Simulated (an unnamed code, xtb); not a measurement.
Two structures of C4H4Be

We compare I, `[Be]1[CH]=CC=[CH]1`, a singlet, with II, a singlet given by its coordinates. Both are isolated molecules in the gas phase, relaxed with PBE0-D3(BJ)/def2-SVP.

I (Å):

```json
{"atom": "C", "x (Å)": "-1.6269", "y (Å)": "2.0812", "z (Å)": "1.2680"}
{"atom": "C", "x (Å)": "-0.4958", "y (Å)": "1.3629", "z (Å)": "1.4538"}
{"atom": "C", "x (Å)": "-0.1407", "y (Å)": "0.2427", "z (Å)": "0.4894"}
{"atom": "C", "x (Å)": "-0.9563", "y (Å)": "-0.0346", "z (Å)": "-0.5536"}
{"atom": "Be", "x (Å)": "-1.9956", "y (Å)": "1.1828", "z (Å)": "-0.0872"}
{"atom": "H", "x (Å)": "-1.9049", "y (Å)": "2.8888", "z (Å)": "1.9437"}
{"atom": "H", "x (Å)": "0.2095", "y (Å)": "1.5364", "z (Å)": "2.2799"}
{"atom": "H", "x (Å)": "0.7921", "y (Å)": "-0.3017", "z (Å)": "0.6974"}
{"atom": "H", "x (Å)": "-0.7257", "y (Å)": "-0.8315", "z (Å)": "-1.2593"}
```

II (Å):

```xyz
9

C    -0.1430    1.1963    0.8418
C     0.4490    2.1741    1.4966
C    -0.4760    0.1635    0.1199
C    -1.3642   -0.6595   -0.3911
Be   -2.2682    0.4389    0.5069
H    -3.2322    1.1374    1.1185
H    -0.1276    2.8950    2.0840
H     1.5380    2.2915    1.4700
H    -1.2077   -1.5206   -1.0380
```

Close contacts (Å): C1–C2 1.32, C1–C3 1.30, C3–C4 1.31, C3–Be5 1.85, C4–Be5 1.68, C2–H7 1.09, C2–H8 1.10, C4–H9 1.09, Be5–H6 1.34.

**Question.** Estimate which is lower in electronic energy at CCSD(T)/def2-SVP + ΔMP2/def2-TZVPP, and by roughly how much.

**Answer.** The CCSD(T)/def2-SVP + ΔMP2/def2-TZVPP calculation puts structure I lower, by 21.3 kcal/mol.

Level by level:

```
                             level              geometry  E(II) − E(I) (kcal/mol)  departure from the last row (kcal/mol)  job, with rough time for the two
              PBE0-D3(BJ)/def2-SVP  PBE0-D3(BJ)/def2-SVP                     +20.1                                    −1.2                optimisation, 79 s
                       HF/def2-SVP  PBE0-D3(BJ)/def2-SVP                     +23.3                                    +2.0           part of the CCSD(T) run
                      MP2/def2-SVP  PBE0-D3(BJ)/def2-SVP                     +20.8                                    −0.5           part of the CCSD(T) run
                  CCSD(T)/def2-SVP  PBE0-D3(BJ)/def2-SVP                     +20.2                                    −1.1                      single point
CCSD(T)/def2-SVP + ΔMP2/def2-TZVPP  PBE0-D3(BJ)/def2-SVP                     +21.3                                                        single point, 28 s
```

None of the levels shown reverses the order. The largest departure from CCSD(T)/def2-SVP + ΔMP2/def2-TZVPP is that of HF/def2-SVP, 2.0 kcal/mol. Levels run at GFN2-xTB geometries aren't shown. The last row adds to CCSD(T) the change of the MP2 difference between the two basis sets, here +1.1 kcal/mol.

With harmonic frequencies from PBE0-D3(BJ)/def2-SVP (ideal gas, rigid rotor, one conformer each, 298.15 K, 1 atm): on the last row, ΔE + ΔZPE = +17.1 kcal/mol. A mode under 50 cm⁻¹ makes harmonic enthalpies and free energies unreliable, so none is given.

The correlated steps freeze 4 core orbitals; the last core shell of Be is correlated, in a basis made for valence electrons. Codes used: unnamed code; the last row on 1 thread of Arm Neoverse V1 on a shared host.

Cost: timed runs behind this (inputs of 9 atoms), on one thread of Arm Neoverse V1. The machines were shared, and the unnamed code was a development build.
